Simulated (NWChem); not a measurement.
System: C₂H₉BS; SMILES of its parts B.CSC

Input file for NWChem:

```
start job
memory heap 200 mb stack 900 mb global 1100 mb
geometry units angstroms noautoz
  B     -0.002551     1.794145     0.287625
  H     -1.024314     2.284552    -0.166055
  H     -0.002506     1.619088     1.498045
  H      1.018071     2.287218    -0.165739
  C     -1.383066    -0.810975     0.310506
  S     -0.000098     0.014154    -0.492455
  C      1.385009    -0.807219     0.310672
  H     -1.313510    -0.677035     1.399298
  H     -1.398216    -1.875369     0.038738
  H     -2.294608    -0.321880    -0.057443
  H      1.315035    -0.673347     1.399448
  H      2.295277    -0.315753    -0.057281
  H      1.402992    -1.871602     0.039023
end
basis spherical
  * library def2-svp
end
dft
  xc b3lyp
  iterations 150
  mulliken
end
task dft energy
```

NWChem printed, in part:

```
             Northwest Computational Chemistry Package (NWChem) 7.3.0
             --------------------------------------------------------

 CS  symmetry detected

                             Geometry "geometry" -> ""
                             -------------------------

 Output coordinates in angstroms (scale by  1.889725989 to convert to a.u.)

  No.       Tag          Charge          X              Y              Z
 ---- ---------------- ---------- -------------- -------------- --------------
    1 B                    5.0000     0.28752238     1.79109601     0.00000000
    2 H                    1.0000    -0.15804412     2.29005618    -1.02119338
    3 H                    1.0000     1.49497500     1.59662315     0.00000000
    4 H                    1.0000    -0.15804412     2.29005618     1.02119338
    5 C                    6.0000     0.26867706    -0.81218144    -1.38403878
    6 S                   16.0000    -0.52104251     0.02386043     0.00000000
    7 C                    6.0000     0.26867706    -0.81218144     1.38403878
    8 H                    1.0000     1.35947109    -0.69577769    -1.31427379
    9 H                    1.0000    -0.02008978    -1.87207017    -1.40060527
   10 H                    1.0000    -0.09135291    -0.31605471    -2.29494455
   11 H                    1.0000     1.35947109    -0.69577769     1.31427379
   12 H                    1.0000    -0.09135291    -0.31605471     2.29494455
   13 H                    1.0000    -0.02008978    -1.87207017     1.40060527

 Effective nuclear repulsion energy (a.u.)     174.0772204769

      Symmetry information
      --------------------

 Group name             Cs
 Group number              2
 Group order               2
 No. of unique centers     8

                                 NWChem DFT Module
                                 -----------------

 Summary of "ao basis" -> "ao basis" (spherical)
 ------------------------------------------------------------------------------
       Tag                 Description            Shells   Functions and Types
 ---------------- ------------------------------  ------  ---------------------
 B                          def2-svp                 6       14   3s2p1d
 H                          def2-svp                 3        5   2s1p
 C                          def2-svp                 6       14   3s2p1d
 S                          def2-svp                 8       18   4s3p1d

      Symmetry analysis of basis
      --------------------------

        a'         61
        a"         44

            General Information
            -------------------
          SCF calculation type: DFT
          Wavefunction type:  closed shell.
          No. of atoms     :    13
          No. of electrons :    42
           Alpha electrons :    21
            Beta electrons :    21
          Charge           :     0
          Spin multiplicity:     1
          Use of symmetry is: on ; symmetry adaption is: on
          Maximum number of iterations: 150
          AO basis - number of functions:   105
                     number of shells:    53
          Convergence on energy requested:  1.00D-06
          Convergence on density requested:  1.00D-05
          Convergence on gradient requested:  5.00D-04

              XC Information
              --------------
                         B3LYP Method XC Potential
                     Hartree-Fock (Exact) Exchange  0.200
                        Slater Exchange Functional  0.800 local
                    Becke 1988 Exchange Functional  0.720 non-local
              Lee-Yang-Parr Correlation Functional  0.810
                  VWN I RPA Correlation Functional  0.190 local

             Grid Information
             ----------------
          Grid used for XC integration:  medium
          Radial quadrature: Mura-Knowles
          Angular quadrature: Lebedev.
          Tag              B.-S. Rad. Rad. Pts. Rad. Cut. Ang. Pts.
          ---              ---------- --------- --------- ---------
          B                   0.85       49          11.0       434
          H                   0.35       45          12.0       434
          C                   0.70       49          11.0       434
          S                   1.00       88           8.0       590
          Grid pruning is: on
          Number of quadrature shells:   411
          Spatial weights used:  Erf1

      Superposition of Atomic Density Guess
      -------------------------------------

 Sum of atomic energies:        -501.59444524

      Non-variational initial energy
      ------------------------------

 Total energy =    -503.937852
 1-e energy   =   -1032.513271
 2-e energy   =     354.498199
 HOMO         =      -0.310008
 LUMO         =       0.081071

      Symmetry analysis of molecular orbitals - initial
      -------------------------------------------------

  Numbering of irreducible representations:

     1 a'          2 a"

  Orbital symmetries:

     1 a'          2 a'          3 a"          4 a'          5 a'
     6 a"          7 a'          8 a'          9 a'         10 a"
    11 a'         12 a'         13 a'         14 a'         15 a"
    16 a"         17 a"         18 a'         19 a"         20 a'
    21 a'         22 a"         23 a'         24 a'         25 a'
    26 a'         27 a'         28 a"         29 a"         30 a'
    31 a"

     ---------------------------------------------
      Total Density - Mulliken Population Analysis
     ---------------------------------------------

    Atom       Charge   Shell Charges
 -----------   ------   -------------------------------------------------------
    1 B    5     5.38   1.99  0.91  0.24  1.60  0.60  0.04
    2 H    1     1.05   0.72  0.31  0.01
    3 H    1     1.06   0.72  0.32  0.01
    4 H    1     1.05   0.72  0.31  0.01
    5 C    6     6.19   1.99  0.95  0.23  1.95  1.06  0.02
    6 S   16    15.78   2.00  1.99  1.15  0.63  5.94  1.65  2.33  0.09
    7 C    6     6.19   1.99  0.95  0.23  1.95  1.06  0.02
    8 H    1     0.89   0.67  0.20  0.02
    9 H    1     0.88   0.66  0.19  0.02
   10 H    1     0.88   0.67  0.19  0.02
   11 H    1     0.89   0.67  0.20  0.02
   12 H    1     0.88   0.67  0.19  0.02
   13 H    1     0.88   0.66  0.19  0.02

   convergence    iter        energy       DeltaE   RMS-Dens  Diis-err
 ---------------- ----- ----------------- --------- --------- ---------
 d= 0,ls=0.0,diis     1   -504.4151156362 -6.78D+02  8.64D-03  4.25D-01
 d= 0,ls=0.0,diis     2   -504.4416021134 -2.65D-02  5.11D-03  2.03D-01
 d= 0,ls=0.0,diis     3   -504.4684023878 -2.68D-02  1.19D-03  2.97D-02
 d= 0,ls=0.0,diis     4   -504.4725124796 -4.11D-03  2.96D-04  9.69D-04
 d= 0,ls=0.0,diis     5   -504.4726399640 -1.27D-04  5.77D-05  3.14D-05
  Resetting Diis
 d= 0,ls=0.0,diis     6   -504.4726446244 -4.66D-06  1.23D-05  1.54D-06
 d= 0,ls=0.0,diis     7   -504.4726448446 -2.20D-07  7.53D-06  1.41D-07

         Total DFT energy =     -504.472644844639
      One electron energy =    -1035.557681853900
           Coulomb energy =      400.950905926044
    Exchange-Corr. energy =      -43.943089393730
 Nuclear repulsion energy =      174.077220476948

 Numeric. integr. density =       41.999988467955

                  Occupations of the irreducible representations
                  ----------------------------------------------

                     irrep           alpha         beta
                     --------     --------     --------
                     a'               14.0         14.0
                     a"                7.0          7.0

                       DFT Final Molecular Orbital Analysis
                       ------------------------------------

 Vector   19  Occ=2.000000D+00  E=-2.993248D-01  Symmetry=a'
              MO Center= -9.3D-02,  9.9D-01,  3.0D-15, r^2= 3.3D+00
   Bfn.  Coefficient  Atom+Function         Bfn.  Coefficient  Atom+Function
  ----- ------------  ---------------      ----- ------------  ---------------
     5      0.294271   1 B  py               54      0.290934   6 S  px
    55      0.268089   6 S  py               52      0.238823   6 S  py
    51      0.214496   6 S  px               15     -0.193585   2 H  s
    25     -0.193585   4 H  s                49      0.129583   6 S  py
    48      0.119771   6 S  px                4     -0.113234   1 B  px

 Vector   20  Occ=2.000000D+00  E=-2.896928D-01  Symmetry=a"
              MO Center=  2.4D-02,  1.9D+00, -5.0D-15, r^2= 2.1D+00
   Bfn.  Coefficient  Atom+Function         Bfn.  Coefficient  Atom+Function
  ----- ------------  ---------------      ----- ------------  ---------------
     6      0.389415   1 B  pz               15      0.305559   2 H  s
    25     -0.305559   4 H  s                16      0.170154   2 H  s
    26     -0.170154   4 H  s                 9     -0.154015   1 B  pz
    32     -0.088747   5 C  s                64      0.088747   7 C  s
    34     -0.066266   5 C  py               66      0.066266   7 C  py

 Vector   21  Occ=2.000000D+00  E=-2.758895D-01  Symmetry=a'
              MO Center=  3.5D-01,  1.0D+00,  3.0D-15, r^2= 3.1D+00
   Bfn.  Coefficient  Atom+Function         Bfn.  Coefficient  Atom+Function
  ----- ------------  ---------------      ----- ------------  ---------------
    54      0.336683   6 S  px               20     -0.324188   3 H  s
     4      0.316681   1 B  px               51      0.272152   6 S  px
    21     -0.200245   3 H  s                47     -0.184553   6 S  s
    48      0.149457   6 S  px               55      0.139525   6 S  py
    15      0.108863   2 H  s                25      0.108863   4 H  s

 Vector   22  Occ=0.000000D+00  E= 2.415521D-02  Symmetry=a"
              MO Center= -1.5D-01, -3.0D-01, -2.3D-15, r^2= 4.2D+00
   Bfn.  Coefficient  Atom+Function         Bfn.  Coefficient  Atom+Function
  ----- ------------  ---------------      ----- ------------  ---------------
    32      1.270287   5 C  s                64     -1.270287   7 C  s
    56      1.036411   6 S  pz               77     -0.444618   8 H  s
    92      0.444618  11 H  s                82     -0.434107   9 H  s
   102      0.434107  13 H  s                87     -0.305127  10 H  s
    97      0.305127  12 H  s                38      0.289228   5 C  pz

 Vector   23  Occ=0.000000D+00  E= 3.739422D-02  Symmetry=a'
              MO Center=  3.4D-01, -1.0D+00,  1.1D-14, r^2= 7.1D+00
   Bfn.  Coefficient  Atom+Function         Bfn.  Coefficient  Atom+Function
  ----- ------------  ---------------      ----- ------------  ---------------
    32      1.707821   5 C  s                64      1.707821   7 C  s
    82     -0.915698   9 H  s               102     -0.915698  13 H  s
    87     -0.684164  10 H  s                97     -0.684164  12 H  s
    77     -0.677103   8 H  s                92     -0.677103  11 H  s
     3      0.338575   1 B  s                55      0.290933   6 S  py

 Vector   24  Occ=0.000000D+00  E= 5.497879D-02  Symmetry=a'
              MO Center=  8.8D-02, -3.1D-01, -6.2D-15, r^2= 3.8D+00
   Bfn.  Coefficient  Atom+Function         Bfn.  Coefficient  Atom+Function
  ----- ------------  ---------------      ----- ------------  ---------------
    47      1.490434   6 S  s                55     -0.663923   6 S  py
    54      0.652413   6 S  px               32     -0.575106   5 C  s
    64     -0.575106   7 C  s                38     -0.560733   5 C  pz
    70      0.560733   7 C  pz               21     -0.456984   3 H  s
    36      0.434314   5 C  px               68      0.434314   7 C  px

     ---------------------------------------------
      Total Density - Mulliken Population Analysis
     ---------------------------------------------

    Atom       Charge   Shell Charges
 -----------   ------   -------------------------------------------------------
    1 B    5     5.17   1.99  0.77  0.20  1.67  0.51  0.04
    2 H    1     1.06   0.73  0.31  0.01
    3 H    1     1.07   0.74  0.32  0.01
    4 H    1     1.06   0.73  0.31  0.01
    5 C    6     6.07   1.98  0.92  0.16  2.11  0.87  0.03
    6 S   16    15.91   2.00  1.98  1.29  0.55  5.92  1.86  2.17  0.13
    7 C    6     6.07   1.98  0.92  0.16  2.11  0.87  0.03
    8 H    1     0.93   0.73  0.18  0.02
    9 H    1     0.94   0.74  0.18  0.02
   10 H    1     0.92   0.73  0.17  0.02
   11 H    1     0.93   0.73  0.18  0.02
   12 H    1     0.92   0.73  0.17  0.02
   13 H    1     0.94   0.74  0.18  0.02

     -------------------------------------------
      Total Density - Lowdin Population Analysis
     -------------------------------------------

    Atom       Charge   Shell Charges
 -----------   ------   -------------------------------------------------------
    1 B    5     5.49   1.96  0.53  0.30  1.57  0.99  0.13
    2 H    1     1.04   0.64  0.37  0.03
    3 H    1     1.05   0.64  0.38  0.03
    4 H    1     1.04   0.64  0.37  0.03
    5 C    6     6.14   1.96  0.61  0.33  1.88  1.29  0.07
    6 S   16    15.32   2.00  1.95  0.93  0.53  5.81  1.91  2.04  0.15
    7 C    6     6.14   1.96  0.61  0.33  1.88  1.29  0.07
    8 H    1     0.96   0.63  0.26  0.07
    9 H    1     0.97   0.64  0.27  0.07
   10 H    1     0.96   0.63  0.26  0.07
   11 H    1     0.96   0.63  0.26  0.07
   12 H    1     0.96   0.63  0.26  0.07
   13 H    1     0.97   0.64  0.27  0.07

     Multipole analysis of the density
     ---------------------------------

     L   x y z        total         alpha         beta         nuclear
     -   - - -        -----         -----         ----         -------
     0   0 0 0     -0.000000    -21.000000    -21.000000     42.000000

     1   1 0 0     -0.066052     -0.033026     -0.033026     -0.000000
     1   0 1 0     -1.901861     -0.950930     -0.950930      0.000000
     1   0 0 1     -0.000000     -0.000000     -0.000000      0.000000

     2   2 0 0    -27.744252    -34.623734    -34.623734     41.503217
     2   1 1 0     -1.308033     -0.049875     -0.049875     -1.208282
     2   1 0 1      0.000000      0.000000      0.000000     -0.000000
     2   0 2 0    -31.438436    -96.389750    -96.389750    161.341064
     2   0 1 1      0.000000      0.000000      0.000000      0.000000
     2   0 0 2    -23.922817    -88.710712    -88.710712    153.498608
```

Level: B3LYP/def2-SVP. Geometry: optimised at PBE0/def2-SVP.
